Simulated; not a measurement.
Lr III, 101 electrons, occupied as [Rn] 5f14 7s1.

Method: Dirac Kohn-Sham, Wu-Cohen GGA, spin-unpolarised, spherical densities, finite nucleus; Fermi nuclear charge, rms radius 5.95 fm (estimated from 0.836 A^(1/3) + 0.57 fm); computed with a radial shooting solver on a logarithmic mesh with Libxc functionals.

Energy parts (hartree):
total: -37723.6054
kinetic: 49643.3097
electron-nucleus: -100544.7870
Hartree: 13769.6684
exchange-correlation: -591.7965

Orbitals (lengths in bohr, moments of r in powers of bohr; r(max) is where P^2 peaks; r(90%) holds 90 % of the orbital's charge):
\begin{tabular}{lrrrrr}
orbital & occ. & eigenvalue (hartree) & r(90%) & <r^4> & r(max) \\ \hline
1s1/2 & 2 & -5632.063 & 0.0215 & 1.048e-07 & 0.006497 \\
2s1/2 & 2 & -1100.724 & 0.0753 & 0.00001332 & 0.04046 \\
2p1/2 & 2 & -1067.873 & 0.0643 & 7.270e-06 & 0.02771 \\
2p3/2 & 4 & -816.8608 & 0.0801 & 0.00001720 & 0.03820 \\
3s1/2 & 2 & -287.8694 & 0.183 & 0.0004738 & 0.1151 \\
3p1/2 & 2 & -272.3064 & 0.175 & 0.0003909 & 0.1056 \\
3p3/2 & 4 & -212.7936 & 0.204 & 0.0007288 & 0.1261 \\
3d3/2 & 4 & -188.3015 & 0.181 & 0.0004474 & 0.09606 \\
3d5/2 & 6 & -177.1464 & 0.189 & 0.0005293 & 0.1013 \\
4s1/2 & 2 & -78.35657 & 0.381 & 0.009124 & 0.2551 \\
4p1/2 & 2 & -70.99442 & 0.380 & 0.008988 & 0.2498 \\
4p3/2 & 4 & -54.62554 & 0.435 & 0.01552 & 0.2882 \\
4d3/2 & 4 & -43.03269 & 0.435 & 0.01527 & 0.2746 \\
4d5/2 & 6 & -40.18072 & 0.451 & 0.01758 & 0.2850 \\
4f5/2 & 6 & -24.90379 & 0.440 & 0.01575 & 0.2364 \\
4f7/2 & 8 & -24.09774 & 0.447 & 0.01683 & 0.2408 \\
5s1/2 & 2 & -18.77683 & 0.755 & 0.1442 & 0.5156 \\
5p1/2 & 2 & -15.66487 & 0.781 & 0.1639 & 0.5242 \\
5p3/2 & 4 & -11.31159 & 0.899 & 0.2880 & 0.5998 \\
5d3/2 & 4 & -6.76266 & 0.996 & 0.4300 & 0.6307 \\
5d5/2 & 6 & -6.12575 & 1.04 & 0.5061 & 0.6540 \\
6s1/2 & 2 & -3.18494 & 1.67 & 3.443 & 1.074 \\
6p1/2 & 2 & -2.23392 & 1.87 & 5.382 & 1.156 \\
6p3/2 & 4 & -1.55141 & 2.28 & 11.73 & 1.378 \\
5f5/2 & 6 & -1.08202 & 1.54 & 2.716 & 0.7560 \\
5f7/2 & 8 & -0.98420 & 1.60 & 3.217 & 0.7725 \\
7s1/2 & 1 & -0.66689 & 4.27 & 142.8 & 2.656 \\
\end{tabular}

The highest occupied level is 7s1/2 at -18.147 eV. For comparison, the ionisation energy in NIST's Atomic Spectra Database is 21.80 eV (theoretical). In exact Kohn-Sham theory the highest level is minus the ionisation energy, but local and semilocal functionals leave it too shallow, through self-interaction and a potential that decays too fast; potentials with the right tail come closer.

Run on one thread of a shared host, so times are rough (AMD EPYC 7R43 64-Core Processor): 0.2 s of CPU time, 0.2 s wall, 15 iterations on 2338 mesh points.

Beside tabulated values, note that spin-unpolarised runs miss the spin-polarisation part of the exchange energy of open shells.
